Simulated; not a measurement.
A set of 12 reactions (atomization), with CCSD(T)/CBS values in kJ/mol:

```csv
reaction,ΔE
`F[SiH](F)S[SiH3]` → 2 F• + 4 H• + S• + 2 Si•,3167.8
`C[CH2][Sn][Cl]` → 2 C• + Cl• + 5 H• + Sn•,3159.0
`[Br][Al]1[CH2][CH2]1` → Al• + Br• + 2 C• + 4 H•,2786.2
`BCBO` → 2 B• + C• + 6 H• + O•,3818.5
`[SiH3]C(Cl)Cl` → C• + 2 Cl• + 4 H• + Si•,2425.5
`[SiH3][O][Ge][Cl]` → Cl• + Ge• + 3 H• + O• + Si•,2291.2
`[CH3][GaH][O]CO` → 2 C• + Ga• + 7 H• + 2 O•,4313.7
`BrB1BC1` → 2 B• + Br• + C• + 3 H•,2497.4
`C=C[SiH2][O]`• → 2 C• + 5 H• + O• + Si•,3295.9
`CBBC` → 2 B• + 2 C• + 8 H•,4428.1
`BNC[CH2][AlH2]` → Al• + B• + 2 C• + 9 H• + N•,4964.7
`C=C(C)[SiH3]` → 3 C• + 8 H• + Si•,4476.8
```

Program: an electronic-structure code. Geometries: PBE0-D4/def2-TZVP. ΔE: electronic, gas phase. CCSD(T)/CBS adds triple-zeta CCSD(T) − MP2 to the extrapolated MP2 energy (def2 sets, frozen cores). This one scheme is used for every species, atoms too. DFT in def2-TZVPP. B3LYP here is the variant with VWN-RPA as its local correlation; programs differ in this. Open shells (•) are unrestricted, without spin–orbit coupling. Spin–orbit coupling would lower the free atoms: a little for Al, B, C, Cl, F, O, S, Si; clearly for Br, Ga, Ge; strongly for Sn. Elements past krypton have def2 core potentials. For Br, Ga, Ge, Sn outer-core shells are correlated without core-valence functions, so the limit isn't a true one: a few kJ/mol of doubt a bond, and 10 to 20 or more in all where bonds break to atoms. Scalar relativity is left out up to krypton. Each species was taken in one conformer, which may not be the lowest. Close contacts that the SMILES don't draw, and that count in the energies: O···Ga 2.20 Å in `[CH3][GaH][O]CO`; H···B 1.49 Å in `BrB1BC1`; Al···N 2.27 Å in `BNC[CH2][AlH2]`.

Q: Give the mean, mean absolute and largest difference (level minus CCSD(T)/CBS, kJ/mol) for: PBE-D4, r2SCAN-D4, PBE0-D4, B3LYP-D4, ωB97M-V, B2PLYP, r2SCAN, PBE0, HF/def2-TZVPP, MP2/def2-TZVPP, CCSD/def2-TZVPP, HF/def2-QZVPP, HF/CBS(def2), MP2/CBS(def2). (Best estimate.)

A: Computed: 
```
          level    mean  mean absolute  largest
         PBE-D4    51.4           56.0    111.0
      r2SCAN-D4    17.9           22.5     68.7
        PBE0-D4     3.9           28.9     67.0
       B3LYP-D4    -1.8           25.5     49.9
        ωB97M-V    11.0           17.7     42.2
         B2PLYP   -37.0           37.0    -68.4
         r2SCAN    13.2           21.5     65.7
           PBE0   -12.6           31.8    -84.9
  HF/def2-TZVPP  -877.1          877.1  -1258.0
 MP2/def2-TZVPP   -37.5           41.1    -74.4
CCSD/def2-TZVPP  -133.2          133.2   -174.4
  HF/def2-QZVPP  -872.6          872.6  -1254.6
   HF/CBS(def2)  -871.9          871.9  -1253.9
  MP2/CBS(def2)    48.2           48.2     84.3
```

The largest T1 diagnostic in the set is 0.018, for `C=C[SiH2][O]`• (customary mark 0.045).

CCSD(T)/CBS is a level of theory with its own doubt, and the functionals carry their triple-zeta basis error, so these figures describe this set and don't rank the functionals.

Wall times of runs on species here (7 to 14 atoms): PBE-D4/def2-TZVPP single point (12 runs), 0.9 to 4.6 s each; B3LYP-D4/def2-TZVPP single point (12 runs), 1.8 to 11 s each; B97M-V/def2-TZVPP single point (10 runs), 6 to 26 s each; wB97M-V/def2-TZVPP single point (12 runs), 3.8 to 34 s each; PBE0-D4/def2-TZVP relaxation (12 runs), 17 s to 1.7 min each; PBE0-D4/def2-TZVP vibrational analysis (10 runs), 85 s to 3.6 min each. They ran on 2 to 4 threads of various AMD EPYC, Arm Neoverse and Intel Xeon processors (where recorded). Some hosts were shared with other jobs. The program was a development build.
